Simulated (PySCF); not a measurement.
Distorted geometries of [ReO2(CN)3]−

[ReO2(CN)3]− (doublet). PySCF 2.14.0, UKS BP86, Re def2-SVP with ECP60, O def2-SVP, C def2-SVP, N def2-SVP; non-relativistic Hamiltonian with scalar-relativistic core potentials where named; density fitting; no spin-orbit coupling. Relaxed geometry:

```xyz
9

Re   -0.5541    0.0000    0.0000
O    -1.3582    0.0000    1.5374
O    -1.3578    0.0001   -1.5376
C     1.5215   -0.0001   -0.0001
N     2.7019   -0.0001   -0.0003
C    -0.3639    2.1368    0.0001
N    -0.2387    3.3104    0.0002
C    -0.3639   -2.1368    0.0001
N    -0.2385   -3.3103    0.0002
```

Problem. Order these distorted geometries by energy above the relaxed one, lowest first.
A.
```xyz
9

Re   -0.5854    0.0145    0.0178
O    -1.3773    0.0063    1.4874
O    -1.3686   -0.0168   -1.5289
C     1.5648    0.0173    0.0202
N     2.6918   -0.0192   -0.0126
C    -0.3777    2.1425    0.0095
N    -0.1988    3.3069   -0.0290
C    -0.3500   -2.1060    0.0296
N    -0.2505   -3.3454    0.0061
```
B.
```xyz
9

Re   -0.5674   -0.0129    0.1262
O    -1.4654   -0.1621    1.5607
O    -1.3349    0.0238   -1.6347
C     1.8216    0.1359    0.1435
N     2.6393   -0.0463   -0.2285
C    -0.0707    2.0745    0.0226
N    -0.4353    3.3474   -0.1091
C    -0.6256   -2.0008    0.2111
N    -0.2133   -3.3595   -0.0919
```
C.
```xyz
9

Re   -0.5779    0.0084   -0.0096
O    -1.3449   -0.0259    1.5761
O    -1.4056    0.0043   -1.5440
C     1.4913    0.0305    0.0042
N     2.7245    0.0111   -0.0086
C    -0.3812    2.1094    0.0138
N    -0.1969    3.3182   -0.0200
C    -0.3114   -2.1533    0.0084
N    -0.2496   -3.3027   -0.0203
```

Solution. C (0.32 eV), A (0.50 eV), B (12.03 eV).

Problem. Which forces (eV/Å) act in the one that lies 0.50 eV up?

Solution. 
```
Re   2.90 -0.09 -2.68
O   -1.75  0.03  3.06
O   -0.28  0.06 -0.27
C   -7.36  0.17  0.19
N    6.58 -0.17 -0.16
C   -0.02 -0.08 -0.12
N    0.00  0.18  0.04
C    0.30 -5.70 -0.20
N   -0.37  5.58  0.14
```
Forces carry noise of the integration grid, about 0.01 to 0.03 eV/Å.

Open shells may have lower solutions than the one found.

Timing: 4 timed runs behind this (inputs of 9 atoms) took 7.4 s to 3.1 min of wall time each, on 4 threads of Arm Neoverse V1. The hosts were shared with other jobs.
